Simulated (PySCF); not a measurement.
Isomers of C6H13AlO, from PBE0-D3(BJ)/def2-SVP geometry optimisation, gas phase (PySCF 2.14.0). One conformer each, no zero-point energy, no frequencies.

**Question.** Which is lower in electronic energy at this level?
A. `[CH3:1][CH2:2][O:3][Al:4]1[CH2:5][CH2:6][CH2:7][CH2:8]1` with C1–C2–O3–Al4 -32°, C2–O3–Al4–C5 175°, O3–Al4–C5–C6 168°, Al4–C5–C6–C7 36°, C5–C6–C7–C8 -53°, C6–C7–C8–Al4 37°: A = 3744, B = 887.1, C = 752.8 MHz, dipole 1.02 D
B. `[CH3:1][CH2:2][O:3][AlH:4][CH:5]1[CH2:6][CH2:7][CH2:8]1` with C1–C2–O3–Al4 42°, C2–O3–Al4–C5 -175°, O3–Al4–C5–C6 43°, Al4–C5–C6–C7 96°, C5–C6–C7–C8 20°, C6–C7–C8–C5 -20°, Al4–C5–C8–C7 -96°: A = 3879, B = 753.3, C = 734.2 MHz, dipole 0.33 D

**Answer.** A. That is `C1[CH2][Al]([CH2]C1)[O]CC`, 26.2 kcal/mol below the other.

```json
{"SMILES": "CC[O][Al]1[CH2]CC[CH2]1", "mapped SMILES": "[CH3:1][CH2:2][O:3][Al:4]1[CH2:5][CH2:6][CH2:7][CH2:8]1", "E (Eh)": "-553.39586", "relative (kcal/mol)": "0.0", "relative (kJ/mol)": "0.0", "dipole (D)": "1.02"}
{"SMILES": "CC[O][AlH][CH]1CCC1", "mapped SMILES": "[CH3:1][CH2:2][O:3][AlH:4][CH:5]1[CH2:6][CH2:7][CH2:8]1", "E (Eh)": "-553.35407", "relative (kcal/mol)": "26.2", "relative (kJ/mol)": "109.7", "dipole (D)": "0.33"}
```

As drawn, the higher has a four-membered ring, which the lower lacks.

Timing: of two timed runs behind this (PBE0-D3(BJ)/def2-SVP geometry optimisation; inputs of 21 atoms), the shorter took 4.9 min of wall time and the longer 6.4 min, on one thread of Arm Neoverse N1 (where recorded). Some hosts were shared, so the times are rough.
